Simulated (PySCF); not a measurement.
**`C#CC/C=C(/C)CC=C`, C9H12**

Geometry (Å), atoms numbered from 1 in this order:
```xyz
21

C     3.933   -0.943    0.321
C     2.962   -0.703   -0.336
C     1.774   -0.373   -1.103
C     1.076    0.804   -0.477
C    -0.024    0.773    0.265
C    -0.630    2.025    0.824
C    -0.802   -0.482    0.581
C    -1.890   -0.673   -0.433
C    -3.181   -0.648   -0.158
H     4.786   -1.167    0.888
H     2.076   -0.115   -2.123
H     1.124   -1.249   -1.152
H     1.570    1.752   -0.644
H    -0.609    1.999    1.914
H    -1.671    2.103    0.514
H    -0.094    2.909    0.488
H    -1.241   -0.394    1.576
H    -0.141   -1.352    0.577
H    -1.552   -0.811   -1.452
H    -3.543   -0.507    0.848
H    -3.931   -0.778   -0.919
```

Computed with GIAO PBE0/pcSseg-1 magnetisability, rotational g tensor and spin-rotation constants, non-relativistic, gas phase in PySCF. Geometry: GFN2-xTB.

Question: Give the nuclear spin-rotation constants along the inertial axes (H = +C I·J) beside the isotropic shieldings.

Answer: Rotational constants 2.9668, 0.8117, 0.7131 GHz. A star marks the isotopologue with that one atom substituted, in its own axes.
| atom | isotope | Caa (kHz) | Cbb (kHz) | Ccc (kHz) | mean (kHz) | σ (ppm) |
| --- | --- | --- | --- | --- | --- | --- |
| H10 | 1H | -0.095 | -0.093 | -0.049 | -0.079 | 30.3 |
| H11 | 1H | -0.280 | -0.084 | 0.015 | -0.116 | 28.9 |
| H12 | 1H | -0.200 | 0.002 | -0.075 | -0.091 | 28.5 |
| H13 | 1H | -0.227 | 0.028 | -0.056 | -0.085 | 26.1 |
| H14 | 1H | -0.340 | -0.073 | 0.010 | -0.134 | 30.0 |
| H15 | 1H | 0.062 | -0.084 | -0.072 | -0.031 | 29.6 |
| H16 | 1H | -0.259 | -0.022 | -0.054 | -0.112 | 30.1 |
| H17 | 1H | -0.236 | -0.081 | -0.001 | -0.106 | 29.5 |
| H18 | 1H | -0.111 | -0.025 | -0.065 | -0.067 | 28.2 |
| H19 | 1H | -0.243 | -0.062 | 0.029 | -0.092 | 25.9 |
| H20 | 1H | -0.206 | -0.068 | 0.020 | -0.085 | 26.3 |
| H21 | 1H | -0.083 | -0.062 | -0.016 | -0.054 | 26.4 |
| C1 | 13C* | 0.432 | 0.255 | 0.159 | 0.282 | 111.4 |
| C2 | 13C* | 0.383 | 0.302 | 0.167 | 0.284 | 100.7 |
| C3 | 13C* | 0.438 | 0.118 | 0.101 | 0.219 | 166.4 |
| C4 | 13C* | 0.760 | 0.366 | 0.155 | 0.427 | 60.2 |
| C5 | 13C* | 0.878 | 0.401 | 0.152 | 0.477 | 43.0 |
| C6 | 13C* | 0.487 | 0.109 | 0.114 | 0.237 | 161.0 |
| C7 | 13C* | 0.576 | 0.143 | 0.117 | 0.279 | 145.0 |
| C8 | 13C* | 1.014 | 0.193 | 0.304 | 0.504 | 41.1 |
| C9 | 13C* | 0.868 | 0.175 | 0.275 | 0.440 | 64.8 |

For the geometry as given, no vibrational averaging.

The PySCF run behind this (21 atoms in its input) needed 44 s of wall time on one thread of Intel Xeon Platinum 8375C, with a peak memory of 1 GiB. The host was shared with other jobs, which can slow a run.
